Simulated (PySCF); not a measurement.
Spectrum to structure. Method used: TDDFT PBE0/def2-SVPD, vertical, gas phase, core orbitals frozen in the response (PySCF 2.14.0, density-fitted response routines). Geometries: GFN2-xTB, one conformer each.

```
state  E (eV)       f   main configurations (H = HOMO, L = LUMO)
   S1    5.03  0.0049                                  H→L (95%)
   S2    5.31   0.011                                H→L+1 (91%)
   S3    5.64  0.0018                                H→L+2 (87%)
   S4    6.25   0.017                                H-2→L (76%)
   S5    6.31  0.0071    H-1→L+1 (35%), H→L+3 (23%), H-1→L (17%)
   S6    6.35  0.0048    H-1→L+1 (28%), H→L+3 (27%), H→L+4 (20%)
   S7    6.53   0.082  H-1→L (44%), H-1→L+1 (23%), H-2→L+1 (17%)
   S8    6.72   0.017                   H→L+4 (51%), H→L+3 (40%)
```

Triplets computed (Tamm–Dancoff): 4.14, 4.87, 5.04 eV.

Problem. Which candidate is it? All have the formula C5H7NSSi.
A. `C1[Si@@H](C#N)SCCC=1`
B. `C=CC(=S)C[SiH2]C#N`
C. `CSC1=CC[Si@H]1C#N`
D. `[H]/N=C\C#C[C@@H]1CS[SiH2]1`
E. `[SiH3]Sc1ccccn1`

Solution. A. Its S1, at 5.03 eV, is the highest among the candidates; the nearest of the others has S1 at 4.55 eV. S1 is HOMO→LUMO (95%). Löwdin shares by element: HOMO sulfur 70%, carbon 13% or more, silicon 7%; LUMO carbon 60% or more, silicon 12% (atoms not listed hold the other 28%). At the same level the other candidates give, for their lowest levels:
- `[SiH3]Sc1ccccn1`: 4.32 eV (f 0.036); 4.94 eV (f 0.002); 5.12 eV (f 0.254); 5.38 eV (f 0.003); 5.45 eV (f 0.001); T1 3.59 eV; HOMO -6.67, LUMO -1.38 eV
- `C=CC(=S)C[SiH2]C#N`: 2.16 eV (f 0.000); 4.55 eV (f 0.324); 4.95 eV (f 0.038); 5.33 eV (f 0.013); 5.47 eV (f 0.086); T1 1.71 eV; HOMO -6.64, LUMO -2.90 eV
- `[H]/N=C\C#C[C@@H]1CS[SiH2]1`: 4.55 eV (f 0.006); 4.79 eV (f 0.008); 5.06 eV (f 0.005); 5.20 eV (f 0.014); 5.22 eV (f 0.251); T1 3.63 eV; HOMO -7.14, LUMO -1.40 eV
- `CSC1=CC[Si@H]1C#N`: 4.12 eV (f 0.001); 4.84 eV (f 0.063); 5.01 eV (f 0.050); 5.34 eV (f 0.014); 5.97 eV (f 0.012); T1 3.41 eV; HOMO -6.39, LUMO -1.21 eV

Run times: 5 timed runs behind this (TDDFT PBE0/def2-SVPD; inputs of 15 atoms) needed 32 s to 1.7 min of wall time each (median 51 s), on one thread of various Arm Neoverse and Intel Xeon processors (where recorded). Some hosts were shared, so the times are rough.
